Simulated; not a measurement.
CH$_{7}$NSSi$_{2}$, SMILES `NC(=S)[SiH2][SiH3]` from Hartree–Fock to CCSD(T)

```xyz
12

N     2.3564   -0.3933   -0.2253
C     1.0667   -0.7068   -0.3476
S     0.4802   -2.2432   -0.2728
Si   -0.2290    0.6459   -0.6298
Si   -2.0014    0.2283    0.8317
H     3.0356   -1.1256   -0.0756
H     2.6750    0.5593   -0.2761
H     0.3893    1.9912   -0.4033
H    -0.6357    0.5764   -2.0570
H    -2.8397    1.4547    0.9498
H    -1.4521   -0.1024    2.1721
H    -2.8452   -0.8845    0.3340
```

The species carries charge 0 and has multiplicity 1. All single points use the PBE0-D4/def2-TZVP geometry. It is one conformer, not always the lowest. Frozen core, restricted reference, the Gaussian-basis code of the program. CBS rows extrapolate triple and quadruple zeta; past MP2 they add the triple-zeta difference.

```tsv
basis	HF (Eh)	MP2 corr.	CCSD corr.	(T)	CCSD(T) total
def2-SVP	?	-0.62887	-0.69405	?	?
def2-TZVPP	-1071.85080	-0.79215	-0.85331	-0.03991	-1072.74402
def2-QZVPP	-1071.88421	-0.85146	–	–	–
CBS(def2)	?	?	-0.95656	as TZ	?
```

Q: Fill in the withheld values. (Estimate.)

A: The calculation gave: def2-SVP HF (Eh): -1071.39806; def2-SVP (T): -0.02466; def2-SVP CCSD(T) total: -1072.11677; CBS(def2) HF (Eh): -1071.88881; CBS(def2) MP2 corr.: -0.89540; CBS(def2) CCSD(T) total: -1072.88528.

Wall-clock times of runs on this molecule (12 atoms): PBE0-D4/def2-SVP single point, 1.4 s; PBE0-D4/def2-TZVPP single point, 4.8 s; PBE0-D4/def2-QZVPP single point, 13 s; MP2/def2-QZVPP single point, 32 s; PBE0-D4/def2-TZVP vibrational analysis, 3.4 min; CCSD(T)/def2-TZVPP single point, 3.8 min. They ran on 4 threads of Arm Neoverse V1. The hosts were shared, and the program was a development build.
